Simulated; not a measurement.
Consider the substitution at a C–C bond: `CC1(O)C=C1` + `N[SiH](S)Cl` → `CN[SiH](S)Cl` + `OC1C=C1`.

Isolated molecules relaxed with PBE0-D4/def2-TZVP; ΔE leaves out vibrations. CBS: MP2 limit from def2 TZ/QZ plus the TZ coupled-cluster correction, frozen cores. Functionals use def2-TZVPP. B3LYP here is the variant with VWN-RPA as its local correlation; programs differ in this. Each species was taken in one conformer, which may not be the lowest.

```
             level  ΔE (kcal/mol)  difference from CCSD(T)/CBS
            PBE-D4           12.3                         -1.0
         r2SCAN-D4           13.5                          0.2
          B3LYP-D4           11.7                         -1.6
           ωB97M-V           12.8                         -0.5
            B2PLYP           12.7                         -0.6
               PBE           12.5                         -0.8
            r2SCAN           13.6                          0.3
             B3LYP           12.0                         -1.3
    MP2/def2-TZVPP           13.8                          0.5
SCS-MP2/def2-TZVPP           13.0                         -0.3
   CCSD/def2-TZVPP           12.8                         -0.5
     HF/def2-QZVPP           11.8                         -1.5
    MP2/def2-QZVPP           14.0                          0.7
SCS-MP2/def2-QZVPP           13.1                         -0.2
      HF/CBS(def2)           11.8                         -1.5
    CCSD/CBS(def2)           13.1                         -0.2
       CCSD(T)/CBS           13.3                            0
```

Largest T1 diagnostic among the species: 0.011.

In def2-TZVPP, CCSD(T) changes the Hartree–Fock value by +1.2 kcal/mol (the triples alone add +0.2 kcal/mol) and MP2 changes it by +2.0 kcal/mol.

CCSD(T)/CBS has its own doubt, a few kJ/mol and more with outer-core shells, so smaller differences from it don't rank the levels.

Wall-clock times of runs on species here (8 to 11 atoms): PBE-D4/def2-TZVPP single point (4 runs), 2 to 3.1 s each; B3LYP-D4/def2-TZVPP single point (4 runs), 2.6 to 6.5 s each; B97M-V/def2-TZVPP single point (3 runs), 6 to 11 s each; wB97M-V/def2-TZVPP single point (4 runs), 7 to 15 s each; PBE0-D4/def2-TZVP relaxation (4 runs), 14 to 45 s each; PBE0-D4/def2-TZVP vibrational analysis (3 runs), 1.7 to 2 min each. They ran on 2 to 4 threads of various Arm Neoverse and Intel Xeon processors. The hosts were shared, and the program was a development build.
